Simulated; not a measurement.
One elementary step

Start structure (CH9BOSi, closed shell), relaxed at PBE0-D4/def2-TZVP:

B1  (-0.351, -0.605, 0.774)
C2  (-1.120, 0.723, 1.197)
H3  (-0.835, -1.209, -0.175)
H4  (0.010, -1.338, 1.661)
H5  (1.429, 0.708, 0.403)
O6  (1.080, -0.114, 0.046)
Si7  (0.941, -0.304, -1.635)
H8  (-2.076, 0.455, 1.659)
H9  (-1.356, 1.387, 0.357)
H10  (-0.578, 1.310, 1.949)
H11  (2.140, 0.390, -2.176)
H12  (-0.284, 0.347, -2.142)
H13  (0.998, -1.748, -1.918)
(Å)

The step: SiH₄O ([OH][SiH3]) + CH₅B ([BH2][CH3]) → BSiH₅O ([BH2][O][SiH3]) + CH₄; bonds formed: C2–H5; dative contacts that become bonds: B1–O6; bonds broken: B1–C2, H5–O6. Basis: def2-TZVPP and def2-QZVPP; cores frozen in the correlated methods. Extrapolation: Hartree–Fock as exp(−7.88 √X), correlation as X^−2.97. Energies below are by CCSD(T) at an estimated basis limit (MP2 extrapolated from triple and quadruple zeta, plus CCSD(T) − MP2 in triple zeta).

Task: What are the electronic barrier and the energy of the step, from the start structure to the end structure? (Judge from chemistry; the value comes from the calculation.)

Result: The calculation gives: Barrier 26.62 kcal/mol; step energy -24.76 kcal/mol (downhill); reverse barrier, their difference, 51.38 kcal/mol. Barrier and step energy count from the start structure, the reverse barrier from the end structure.

The saddle point: One imaginary mode of 1342i cm⁻¹.
```
 pair  start (Å)  saddle (Å)  end (Å)
B1–O6       1.68        1.59     1.35
C2–H5       2.67        1.39     1.09
B1–C2       1.59        1.75     3.66
H5–O6       0.96        1.22     3.19
```

Zero-point energy (harmonic, PBE0-D4): ZPE is 62.60 kcal/mol at the start and 59.74 kcal/mol at the saddle, so the barrier goes from 26.62 to 23.76 kcal/mol.

No T1 diagnostic of these runs exceeds 0.012.

The step is the kind of ligand exchange by which a precursor binds to a hydroxyl group, or is hydrolysed, in atomic layer deposition of oxides.

Labels in which every atom is bracketed show which atoms are joined, not bond orders.

For scale, one of the runs: CCSD(T)/def2-TZVPP, 261 basis functions, launched by `dft run in.yaml --threads 4 --pin off --events-out ev --progress --plain --max-ram 9574MiB`. Hardware: 4 CPU threads of an Arm Neoverse N1, shared host. Wall time 3.3 min; peak host memory 6.2 GiB.
